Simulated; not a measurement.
Species: Si21Ge8H36 nanodot, form with Ge on sites drawn at random (charge 0, multiplicity 1).

Calculation: PBE-D3(BJ)/def2-SVP. No frequencies were computed at this level.

Input:
```yaml
crystal:
  periodic: [false, false, false]
  atoms:
    - { symbol: Si, position_ang: [-0.000972, -0.009354, -0.001995] }
    - { symbol: Si, position_ang: [-1.37522, -1.412628, 1.479222] }
    - { symbol: Si, position_ang: [-1.375155, 1.326283, -1.501623] }
    - { symbol: Si, position_ang: [1.354477, -1.387155, -1.480425] }
    - { symbol: Si, position_ang: [1.294225, 1.466829, 1.457617] }
    - { symbol: Si, position_ang: [-2.798016, -2.667119, 0.040833] }
    - { symbol: Si, position_ang: [-2.763109, -0.11538, -2.791064] }
    - { symbol: Si, position_ang: [-2.644288, 0.076868, 2.854053] }
    - { symbol: Ge, position_ang: [-2.697851, 2.599043, 0.080207] }
    - { symbol: Si, position_ang: [-0.005132, -2.729278, -2.882058] }
    - { symbol: Si, position_ang: [0.067148, -2.848464, 2.750734] }
    - { symbol: Si, position_ang: [-0.030848, 2.746995, -2.848022] }
    - { symbol: Si, position_ang: [-0.088806, 2.927527, 2.735733] }
    - { symbol: Ge, position_ang: [2.679026, -2.730344, 0.023619] }
    - { symbol: Ge, position_ang: [2.697027, 0.155563, -2.771117] }
    - { symbol: Ge, position_ang: [2.532687, -0.033986, 2.890531] }
    - { symbol: Ge, position_ang: [2.822471, 2.598153, -0.027075] }
    - { symbol: Si, position_ang: [-4.130564, -1.481222, -1.469425] }
    - { symbol: Si, position_ang: [-4.079963, 1.41176, 1.588813] }
    - { symbol: Ge, position_ang: [-1.44972, -3.924195, -1.44569] }
    - { symbol: Si, position_ang: [-1.493896, -1.49904, -4.188473] }
    - { symbol: Si, position_ang: [-1.394696, 1.585073, 4.14295] }
    - { symbol: Si, position_ang: [-1.530813, 4.183708, 1.39684] }
    - { symbol: Si, position_ang: [1.507904, -4.186779, 1.47247] }
    - { symbol: Si, position_ang: [1.412354, -1.629935, 4.227654] }
    - { symbol: Si, position_ang: [1.461269, 1.578861, -4.205012] }
    - { symbol: Ge, position_ang: [1.470081, 3.968187, -1.484709] }
    - { symbol: Ge, position_ang: [3.99249, -1.416241, 1.561135] }
    - { symbol: Si, position_ang: [4.238123, 1.452528, -1.537708] }
    - { symbol: H, position_ang: [-3.594155, -3.604001, 0.85569] }
    - { symbol: H, position_ang: [-3.613842, 0.768325, -3.618936] }
    - { symbol: H, position_ang: [-3.446811, -0.786454, 3.748229] }
    - { symbol: H, position_ang: [-3.657354, 3.426785, -0.791256] }
    - { symbol: H, position_ang: [0.823728, -3.674579, -3.651432] }
    - { symbol: H, position_ang: [-0.827208, -3.732836, 3.534114] }
    - { symbol: H, position_ang: [-0.866742, 3.696695, -3.606522] }
    - { symbol: H, position_ang: [0.804455, 3.811759, 3.516279] }
    - { symbol: H, position_ang: [3.682662, -3.555129, -0.798475] }
    - { symbol: H, position_ang: [3.550801, -0.72184, -3.703168] }
    - { symbol: H, position_ang: [3.475142, 0.790265, 3.783518] }
    - { symbol: H, position_ang: [3.658108, 3.59119, 0.798477] }
    - { symbol: H, position_ang: [-4.865936, -2.420086, -2.336736] }
    - { symbol: H, position_ang: [-5.211323, -0.74835, -0.802284] }
    - { symbol: H, position_ang: [-5.172913, 0.693962, 0.93165] }
    - { symbol: H, position_ang: [-4.779434, 2.383617, 2.446356] }
    - { symbol: H, position_ang: [-2.424503, -4.636808, -2.383649] }
    - { symbol: H, position_ang: [-0.83816, -5.174826, -0.84155] }
    - { symbol: H, position_ang: [-2.377238, -2.40631, -4.938418] }
    - { symbol: H, position_ang: [-0.806442, -0.751036, -5.24604] }
    - { symbol: H, position_ang: [-2.30163, 2.442696, 4.926175] }
    - { symbol: H, position_ang: [-0.59265, 0.930451, 5.182209] }
    - { symbol: H, position_ang: [-2.485969, 4.893024, 2.266327] }
    - { symbol: H, position_ang: [-0.903366, 5.248543, 0.613737] }
    - { symbol: H, position_ang: [0.856929, -5.271378, 0.733698] }
    - { symbol: H, position_ang: [2.479804, -4.874343, 2.339521] }
    - { symbol: H, position_ang: [0.682951, -0.995968, 5.329347] }
    - { symbol: H, position_ang: [2.407954, -2.481441, 4.897868] }
    - { symbol: H, position_ang: [0.802845, 0.832593, -5.280849] }
    - { symbol: H, position_ang: [2.389783, 2.481215, -4.902209] }
    - { symbol: H, position_ang: [0.909462, 5.218784, -0.828283] }
    - { symbol: H, position_ang: [2.43778, 4.663106, -2.442966] }
    - { symbol: H, position_ang: [4.695151, -2.406938, 2.49144] }
    - { symbol: H, position_ang: [5.224157, -0.744032, 0.976561] }
    - { symbol: H, position_ang: [5.285559, 0.684216, -0.865452] }
    - { symbol: H, position_ang: [4.928172, 2.422869, -2.400985] }
basis:
  gaussian: { orbitals: def2-svp }
hamiltonian:
  xc: pbe
  dispersion: d3bj
relax:
  max_steps: 150
  f_tol: 0.02
scf:
  lower_state_search: "off"
```

Output:

```
Functional definition: PBE
these checks for a lower state are left out or cut short: stability, starts, cluster_reference, orbital_swaps, neighbouring_geometries, increment
9012 factors; their error is unknown
mean field evaluation 1: about -617902.3458 eV, gradient 6.5e1 eV
mean field evaluation 2: about -617895.8502 eV, gradient 8.6e1 eV
mean field evaluation 4: about -617910.9809 eV, gradient 1.0e1 eV
mean field evaluation 8: about -617911.2116 eV, gradient 1.0e0 eV
mean field evaluation 16: about -617910.3444 eV, gradient 8.9e-3 eV
mean field -617910.34435418 eV, -22707.7863203419 hartree, gradient 8.2e-6 eV, S^2 0.000000; 0 other end points of the search recorded, 0 dependent functions left out
reference -617910.34445593 eV, -22707.7863240810 hartree; 293, 293 occupied and 521, 521 virtual orbitals, 9012 factors
relax step   1: F+E_penalty+E_count = -617915.45745462 eV  Δ(F+E_penalty+E_count) = +0.000e0 eV  max|allowed force component| = 6.960e-1 eV/Å  Δτ_max = 0.0000 Å  (23 SCF iters, accepted)
these checks for a lower state are left out or cut short: stability, starts, cluster_reference, orbital_swaps, neighbouring_geometries, increment
9012 factors; their error is unknown
mean field evaluation 32: about -617911.4545 eV, gradient 7.0e-4 eV
mean field -617911.45451442 eV, -22707.8271179781 hartree, gradient 2.1e-6 eV, S^2 0.000000; 0 other end points of the search recorded, 0 dependent functions left out
reference -617911.45461544 eV, -22707.8271216905 hartree; 293, 293 occupied and 521, 521 virtual orbitals, 9012 factors
relax step   2: F+E_penalty+E_count = -617916.59111997 eV  Δ(F+E_penalty+E_count) = -1.134e0 eV  max|allowed force component| = 3.810e-1 eV/Å  Δτ_max = 0.1949 Å  (27 SCF iters, accepted)
these checks for a lower state are left out or cut short: stability, starts, cluster_reference, orbital_swaps, neighbouring_geometries, increment
9012 factors; their error is unknown
mean field -617911.59823576 eV, -22707.8323996398 hartree, gradient 1.3e-6 eV, S^2 0.000000; 0 other end points of the search recorded, 0 dependent functions left out
reference -617911.59833708 eV, -22707.8324033633 hartree; 293, 293 occupied and 521, 521 virtual orbitals, 9012 factors
relax step   3: F+E_penalty+E_count = -617916.73519657 eV  Δ(F+E_penalty+E_count) = -1.441e-1 eV  max|allowed force component| = 9.447e-2 eV/Å  Δτ_max = 0.1051 Å  (22 SCF iters, accepted)
these checks for a lower state are left out or cut short: stability, starts, cluster_reference, orbital_swaps, neighbouring_geometries, increment
9012 factors; their error is unknown
mean field -617911.61769026 eV, -22707.8331145797 hartree, gradient 1.4e-6 eV, S^2 0.000000; 0 other end points of the search recorded, 0 dependent functions left out
reference -617911.61779162 eV, -22707.8331183044 hartree; 293, 293 occupied and 521, 521 virtual orbitals, 9012 factors
relax step   4: F+E_penalty+E_count = -617916.77198280 eV  Δ(F+E_penalty+E_count) = -3.679e-2 eV  max|allowed force component| = 4.522e-2 eV/Å  Δτ_max = 0.0946 Å  (21 SCF iters, accepted)
these checks for a lower state are left out or cut short: stability, starts, cluster_reference, orbital_swaps, neighbouring_geometries, increment
9012 factors; their error is unknown
mean field -617911.62398454 eV, -22707.8333458902 hartree, gradient 2.4e-6 eV, S^2 0.000000; 0 other end points of the search recorded, 0 dependent functions left out
reference -617911.62408600 eV, -22707.8333496185 hartree; 293, 293 occupied and 521, 521 virtual orbitals, 9012 factors
relax step   5: F+E_penalty+E_count = -617916.77822186 eV  Δ(F+E_penalty+E_count) = -6.239e-3 eV  max|allowed force component| = 9.684e-3 eV/Å  Δτ_max = 0.0427 Å  (21 SCF iters, accepted)
these checks for a lower state are left out or cut short: stability, starts, cluster_reference, orbital_swaps, neighbouring_geometries, increment
9012 factors; their error is unknown
mean field -617911.62484136 eV, -22707.8333773777 hartree, gradient 2.3e-6 eV, S^2 0.000000; 0 other end points of the search recorded, 0 dependent functions left out
reference -617911.62494284 eV, -22707.8333811069 hartree; 293, 293 occupied and 521, 521 virtual orbitals, 9012 factors
relax step   6: F+E_penalty+E_count = -617916.77915039 eV  Δ(F+E_penalty+E_count) = -9.285e-4 eV  max|allowed force component| = 1.122e-2 eV/Å  Δτ_max = 0.0277 Å  (21 SCF iters, accepted)
these checks for a lower state are left out or cut short: stability, starts, cluster_reference, orbital_swaps, neighbouring_geometries, increment
9012 factors; their error is unknown
mean field evaluation 64: about -617912.5398 eV, gradient 2.4e-3 eV
mean field -617911.62597607 eV, -22707.8334190773 hartree, gradient 2.3e-6 eV, S^2 0.000000; 0 other end points of the search recorded, 0 dependent functions left out
reference -617911.62607757 eV, -22707.8334228075 hartree; 293, 293 occupied and 521, 521 virtual orbitals, 9012 factors
relax step   7: F+E_penalty+E_count = -617916.77946801 eV  Δ(F+E_penalty+E_count) = -3.176e-4 eV  max|allowed force component| = 7.798e-3 eV/Å  Δτ_max = 0.0160 Å  (22 SCF iters, accepted)
Total energy: -617916.77956951 eV, -22708.0228101431 hartree
Atom 0 at     0.013248     0.001680    -0.012866 Å, force     0.001068     0.000852    -0.000312 eV/Å
Atom 1 at    -1.348281    -1.351287     1.352263 Å, force    -0.005347    -0.000883    -0.002564 eV/Å
Atom 2 at    -1.355755     1.344330    -1.380460 Å, force    -0.004689     0.003715     0.002782 eV/Å
Atom 3 at     1.364744    -1.366528    -1.372537 Å, force     0.003446    -0.001849     0.000579 eV/Å
Atom 4 at     1.350384     1.375493     1.355960 Å, force     0.005942     0.002655     0.000882 eV/Å
Atom 5 at    -2.777455    -2.668188     0.015694 Å, force     0.003450    -0.000128    -0.005783 eV/Å
Atom 6 at    -2.685859    -0.020418    -2.768171 Å, force    -0.001278    -0.005133    -0.001969 eV/Å
Atom 7 at    -2.659921    -0.008683     2.782464 Å, force     0.000711     0.007321     0.000699 eV/Å
Atom 8 at    -2.793706     2.686472     0.009764 Å, force     0.001993     0.001283    -0.003219 eV/Å
Atom 9 at     0.006439    -2.753839    -2.709756 Å, force    -0.004749    -0.001326    -0.003579 eV/Å
Atom 10 at    -0.025232    -2.779511     2.685993 Å, force     0.005907    -0.002390     0.004126 eV/Å
Atom 11 at    -0.045459     2.751716    -2.746536 Å, force     0.005918    -0.000487    -0.004545 eV/Å
Atom 12 at    -0.006830     2.780209     2.676683 Å, force    -0.002954     0.001099     0.001930 eV/Å
Atom 13 at     2.779454    -2.745292     0.003931 Å, force    -0.000101    -0.003732    -0.002417 eV/Å
Atom 14 at     2.712680     0.018413    -2.807511 Å, force     0.000722     0.005016     0.001103 eV/Å
Atom 15 at     2.674832     0.007192     2.830313 Å, force    -0.000955    -0.002817     0.000620 eV/Å
Atom 16 at     2.789404     2.733497    -0.015036 Å, force    -0.002980     0.001494     0.001805 eV/Å
Atom 17 at    -4.093174    -1.419745    -1.493157 Å, force     0.002638     0.002259     0.007538 eV/Å
Atom 18 at    -4.104081     1.408423     1.572449 Å, force    -0.001487    -0.002274    -0.007798 eV/Å
Atom 19 at    -1.524888    -4.111369    -1.444843 Å, force    -0.001995    -0.001714     0.005753 eV/Å
Atom 20 at    -1.431462    -1.508117    -4.102356 Å, force     0.004368     0.001853     0.002354 eV/Å
Atom 21 at    -1.412956     1.515039     4.085463 Å, force     0.001953    -0.003614     0.004973 eV/Å
Atom 22 at    -1.506806     4.121228     1.446848 Å, force     0.002908    -0.003979    -0.002787 eV/Å
Atom 23 at     1.476897    -4.135719     1.471716 Å, force    -0.000192     0.004356    -0.003103 eV/Å
Atom 24 at     1.389332    -1.561076     4.127031 Å, force     0.003149     0.004429    -0.000645 eV/Å
Atom 25 at     1.415052     1.539735    -4.146552 Å, force    -0.004831     0.004494     0.000440 eV/Å
Atom 26 at     1.473987     4.157649    -1.520474 Å, force     0.004203    -0.003815     0.003663 eV/Å
Atom 27 at     4.174710    -1.457625     1.558618 Å, force    -0.006152    -0.001966    -0.004711 eV/Å
Atom 28 at     4.152310     1.454926    -1.526502 Å, force    -0.000362     0.001880     0.002324 eV/Å
Atom 29 at    -3.663207    -3.492056     0.921936 Å, force    -0.001304    -0.001278    -0.001129 eV/Å
Atom 30 at    -3.527972     0.870940    -3.652458 Å, force    -0.001733     0.000852    -0.000373 eV/Å
Atom 31 at    -3.464822    -0.914973     3.686054 Å, force    -0.001650     0.000336     0.000323 eV/Å
Atom 32 at    -3.726519     3.538094    -0.906029 Å, force     0.002497    -0.001470     0.004558 eV/Å
Atom 33 at     0.900756    -3.634150    -3.552435 Å, force     0.001878    -0.003370     0.000030 eV/Å
Atom 34 at    -0.950081    -3.651099     3.505460 Å, force    -0.000359    -0.000639     0.000815 eV/Å
Atom 35 at    -0.972664     3.601558    -3.585477 Å, force    -0.001332     0.001119     0.000005 eV/Å
Atom 36 at     0.894588     3.654451     3.519149 Å, force     0.000214    -0.000876     0.001727 eV/Å
Atom 37 at     3.671756    -3.630862    -0.920827 Å, force    -0.001323    -0.000235     0.001294 eV/Å
Atom 38 at     3.567357    -0.902017    -3.733057 Å, force    -0.000156    -0.000150     0.000059 eV/Å
Atom 39 at     3.500011     0.936872     3.773610 Å, force     0.000951     0.000816    -0.000136 eV/Å
Atom 40 at     3.680166     3.618644     0.911583 Å, force    -0.001564    -0.000892    -0.002578 eV/Å
Atom 41 at    -4.747506    -2.402785    -2.435139 Å, force    -0.000384    -0.002410    -0.000755 eV/Å
Atom 42 at    -5.182418    -0.640030    -0.809126 Å, force    -0.003398     0.002974    -0.000918 eV/Å
Atom 43 at    -5.233627     0.665216     0.914669 Å, force    -0.000905    -0.000653    -0.001852 eV/Å
Atom 44 at    -4.701763     2.396131     2.546517 Å, force    -0.001927     0.000516     0.000879 eV/Å
Atom 45 at    -2.527587    -4.739836    -2.460077 Å, force     0.002003    -0.000114     0.002315 eV/Å
Atom 46 at    -0.826584    -5.271150    -0.688038 Å, force    -0.001097     0.002846    -0.001943 eV/Å
Atom 47 at    -2.404031    -2.472838    -4.739465 Å, force     0.000757    -0.000371    -0.000070 eV/Å
Atom 48 at    -0.693263    -0.800130    -5.205194 Å, force     0.000947     0.000082    -0.001079 eV/Å
Atom 49 at    -2.401389     2.461297     4.726264 Å, force     0.000683    -0.001728     0.000623 eV/Å
Atom 50 at    -0.639959     0.840378     5.185431 Å, force    -0.001276     0.000700    -0.000899 eV/Å
Atom 51 at    -2.456480     4.759299     2.432635 Å, force    -0.001795     0.000372     0.000185 eV/Å
Atom 52 at    -0.818103     5.220543     0.685580 Å, force     0.001482     0.001459     0.000981 eV/Å
Atom 53 at     0.788090    -5.250218     0.732939 Å, force    -0.001369    -0.001114     0.000812 eV/Å
Atom 54 at     2.423723    -4.756692     2.471437 Å, force     0.002105    -0.000353     0.001264 eV/Å
Atom 55 at     0.634095    -0.904503     5.249352 Å, force    -0.001300     0.000674     0.002270 eV/Å
Atom 56 at     2.373426    -2.532020     4.736119 Å, force    -0.000409    -0.000506     0.000696 eV/Å
Atom 57 at     0.702345     0.840080    -5.270752 Å, force     0.000077    -0.001895    -0.000249 eV/Å
Atom 58 at     2.382836     2.527367    -4.755001 Å, force     0.001203    -0.001313    -0.001505 eV/Å
Atom 59 at     0.772240     5.320183    -0.770804 Å, force    -0.000012    -0.002318    -0.001104 eV/Å
Atom 60 at     2.462616     4.781554    -2.552551 Å, force    -0.002193     0.000030     0.002307 eV/Å
Atom 61 at     4.814403    -2.471642     2.555269 Å, force    -0.000576     0.001920    -0.001970 eV/Å
Atom 62 at     5.321788    -0.686778     0.853369 Å, force    -0.000128    -0.000338     0.000019 eV/Å
Atom 63 at     5.236782     0.686579    -0.821647 Å, force     0.001456    -0.000948    -0.001335 eV/Å
Atom 64 at     4.809390     2.425982    -2.477726 Å, force    -0.000369     0.001677    -0.001408 eV/Å
Dipole moment:     0.039743     0.009195    -0.002345 e Å
Checks for a lower state left out: stability, starts, cluster_reference, orbital_swaps, neighbouring_geometries, increment
```

Cost: around 20 core-minutes (rough).
